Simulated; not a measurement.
Input (CCSD(T)/6-31G):

Input:
```yaml
crystal:
  periodic: [false, false, false]
  atoms:
    - {symbol: C, position_ang: [-2.37130481, 0.24005937, -0.13574572]}
    - {symbol: C, position_ang: [-0.94002001, 0.37207793, 0.39622560]}
    - {symbol: C, position_ang: [0.11087895, -0.31149729, -0.48165021]}
    - {symbol: S, position_ang: [1.81930045, -0.15814887, 0.14644682]}
    - {symbol: H, position_ang: [-2.66405344, -0.81183204, -0.21758690]}
    - {symbol: H, position_ang: [-3.10164373, 0.73813505, 0.51175033]}
    - {symbol: H, position_ang: [-2.46062372, 0.67894364, -1.13488435]}
    - {symbol: H, position_ang: [-0.66952809, 1.42803663, 0.49390176]}
    - {symbol: H, position_ang: [-0.87125586, -0.05026678, 1.40352482]}
    - {symbol: H, position_ang: [0.03182523, 0.11439454, -1.49336930]}
    - {symbol: H, position_ang: [-0.17085234, -1.37086923, -0.57946342]}
basis:
  gaussian:
    orbitals: 6-31G
total_charge: -1
magnetization: {spin_polarized: false}
correlation: {method: ccsd_t, electrons: outside_noble_gas}
```

End of the output:

```
Functional definition: HF
integrals: 0.03 GiB planned
745 factors; integrals over basis functions are off by at most 1.8e-4 eV
mean field: 0.17 GiB planned
mean field evaluation 1: about -14014.8980 eV, gradient 2.5e1 eV
mean field evaluation 2: about -14014.8940 eV, gradient 2.5e1 eV
mean field evaluation 4: about -14017.1497 eV, gradient 2.6e0 eV
mean field evaluation 8: about -14017.1789 eV, gradient 5.1e-2 eV
mean field evaluation 16: about -14017.1826 eV, gradient 5.3e-1 eV
mean field -14017.17887426 eV, -515.1218224441 hartree, gradient 1.0e-6 eV, S^2 0.000000; 1 other end points of the search recorded, 0 dependent functions left out
8 core orbitals not correlated
reference -14017.17887426 eV, -515.1218224441 hartree; 13, 13 occupied and 33, 33 virtual orbitals, 745 factors
second order -8.94790776 eV of doubles, -0.00000000 eV of singles
coupled cluster: 0.11 GiB planned
cycle   1  -9.76415637 eV  change   -8.2e-1 eV  update   7.4e-2
cycle   2  -10.13259863 eV  change   -3.7e-1 eV  update   2.5e-2
cycle   3  -10.19131776 eV  change   -5.9e-2 eV  update   7.9e-3
cycle   4  -10.19519735 eV  change   -3.9e-3 eV  update   2.2e-3
cycle   5  -10.19568967 eV  change   -4.9e-4 eV  update   6.3e-4
cycle   6  -10.19564575 eV  change    4.4e-5 eV  update   2.2e-4
cycle   7  -10.19559277 eV  change    5.3e-5 eV  update   8.4e-5
cycle   8  -10.19558986 eV  change    2.9e-6 eV  update   3.8e-5
cycle   9  -10.19558685 eV  change    3.0e-6 eV  update   1.3e-5
perturbative correction -0.22938365 eV, -0.0084296938 hartree
Total energy: -14027.60384477 eV, -515.5049330440 hartree
```
